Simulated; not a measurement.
The numbers below are computed, except where a source is named.
The thorium ion Th+, configuration [Rn] 6d1 7s2 (the NIST ground configuration). Level of theory: Dirac Kohn-Sham, PBEsol, spin-unpolarised, spherical densities, finite nucleus; open shells are shared between the two j in proportion to 2j + 1; Fermi nuclear charge, rms radius 5.7848 fm (a radial shooting solver on a logarithmic mesh with Libxc functionals).

Radial electron density D(r) = 4 pi r^2 rho(r):

r (bohr)  D(r) (e/bohr)
0.001438          32.68
0.001981          48.11
0.002706          67.64
0.003727          91.27
0.005091          114.5
0.007011          132.5
0.009578          137.9
0.01319           130.0
0.01802           121.3
0.02482           131.6
0.0339            160.6
0.04632           172.4
0.06378           148.0
0.08714           143.8
0.12              167.2
0.1639            132.0
0.2258            101.9
0.3084            118.8
0.4247            76.51
0.5803            40.76
0.7991            31.33
1.092             16.57
1.503             9.127
2.054             4.936
2.806             2.099
3.864            0.9593
5.279            0.2692
7.27            0.02500
9.932         0.0006127

D(r) has 4 maxima, at r = 0.00920, 0.0434, 0.121, 0.301 bohr, and minima at 0.0186, 0.0767, 0.215 bohr, inside which lie 2.06, 10.92, 30.06 electrons.

The calculation behind this needed 0.27 s of wall time on one thread (processor not recorded).
